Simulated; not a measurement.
Reaction (germylene formation by 1,1-elimination): `[CH3][GeH2][B](O)O` → `[GeH2]` + `CB(O)O`

Program: an electronic-structure code. Geometries: PBE0-D4/def2-TZVP. ΔE: electronic, gas phase. CCSD(T)/CBS is the MP2 limit (def2-TZVPP, def2-QZVPP) plus CCSD(T) − MP2 in def2-TZVPP, frozen cores. This one scheme is used for every species. DFT in def2-TZVPP. B3LYP here is the variant with VWN-RPA as its local correlation; programs differ in this. HSE06 is defined as in plane-wave codes. For Ge outer-core shells are correlated without core-valence functions, which leaves a few kJ/mol of doubt a bond. Scalar relativity is left out up to krypton. Each species was taken in one conformer, which may not be the lowest.

```
        level  ΔE (kJ/mol)
   r2SCAN0-D4        153.6
     HSE06-D4        149.3
      ωB97X-V        145.6
        B3LYP        111.3
        HSE06        142.8
HF/def2-TZVPP         98.4
 HF/CBS(def2)         96.3
MP2/CBS(def2)        160.3
```

**Question.** What does CCSD(T)/CBS give? (Estimate.)

**Answer.** The calculation gave: +144.4 kJ/mol. The listed levels differ from it by 9.2, 4.9, 1.2, -33.1, -1.6, -46.0, -48.1, 15.9 kJ/mol.

Largest T1 diagnostic among the species: 0.012.

Leaving LDA and LC-ωPBE aside and taking each functional with its dispersion term where it has one, the values, not all of them listed here, spread over 43.1 kJ/mol, from BLYP-D4 to PBE-QIDH. LDA lies +38.5 kJ/mol from PBE without D4. From PBE to PBE0 (25 % exact exchange), in def2-TZVPP and without D4, ΔE moves by +5.6 kJ/mol.

CCSD(T)/CBS has its own doubt, a few kJ/mol and more with outer-core shells, so smaller differences from it don't rank the levels.

Wall times of runs on species here (3 to 12 atoms): BLYP-D4/def2-TZVPP single point (3 runs), 0.45 to 3 s each; PBE0-D4/def2-TZVP vibrational analysis (3 runs), 3 s to 3.3 min each. They ran on 2 to 4 threads of Arm Neoverse V2 (where recorded). Some hosts were shared with other jobs. The program was a development build.
